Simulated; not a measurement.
All-electron atom: As in [Ar] 3d10 4s1 4p3 4f1 (not the ground configuration).

Calculated with a radial shooting solver on a logarithmic mesh with Libxc functionals: scalar-relativistic Kohn-Sham, PBE, spin-polarised, spherical densities, finite nucleus; open shells are filled with parallel spins first; Fermi nuclear charge, rms radius 4.0968 fm.

Energy parts (eV):
total: -61504.760
kinetic: 62689.081
electron-nucleus: -147969.376
Hartree: 26047.286
exchange-correlation: -2271.750

Orbitals (lengths in bohr, moments of r in powers of bohr; r(max) is where P^2 peaks):
| orbital | occ. | eigenvalue (eV) | <1/r> | <r^2> | r(max) |
|---|---|---|---|---|---|
| 1s up | 1 | -11728.63 | 33.47 | 0.002786 | 0.02973 |
| 1s down | 1 | -11728.41 | 33.47 | 0.002786 | 0.02973 |
| 2s up | 1 | -1495.854 | 7.369 | 0.04848 | 0.1701 |
| 2s down | 1 | -1495.747 | 7.368 | 0.04848 | 0.1701 |
| 2p up | 3 | -1312.803 | 7.221 | 0.03846 | 0.1363 |
| 2p down | 3 | -1312.626 | 7.220 | 0.03846 | 0.1363 |
| 3s up | 1 | -199.5627 | 2.384 | 0.4128 | 0.5216 |
| 3s down | 1 | -199.2432 | 2.385 | 0.4118 | 0.5218 |
| 3p up | 3 | -142.9530 | 2.231 | 0.4483 | 0.5210 |
| 3p down | 3 | -142.5796 | 2.233 | 0.4460 | 0.5211 |
| 3d up | 5 | -49.9628 | 1.904 | 0.5856 | 0.4771 |
| 3d down | 5 | -49.3771 | 1.918 | 0.5671 | 0.4767 |
| 4s up | 1 | -23.7220 | 0.7076 | 3.904 | 1.596 |
| 4p up | 3 | -13.4352 | 0.5802 | 5.739 | 1.872 |
| 4f up | 1 | -0.4787 | 0.06574 | 298.4 | 16.00 |

The highest occupied level is 4f up at -0.479 eV. The density falls to 0.001 e/bohr^3 at r = 3.98 bohr. The electron density at the nucleus is 3.598e+04 e/bohr^3 (large components only). Summed over all electrons, <r^2> = 329.1 bohr^2, which gives a Langevin (diamagnetic) susceptibility term of -261 x 10^-6 cm^3/mol. Spin moment in Bohr magnetons: 5. The spin density at the nucleus is 24.85 e/bohr^3 (1s -0.11, 2s 0.19, 3s -0.10, 4s 24.87).

Empty levels of this run are not shown, since the potential may be unsettled where no density lies.

Time and hardware: the calculation behind this took 0.25 s of wall time on one thread (processor not recorded).
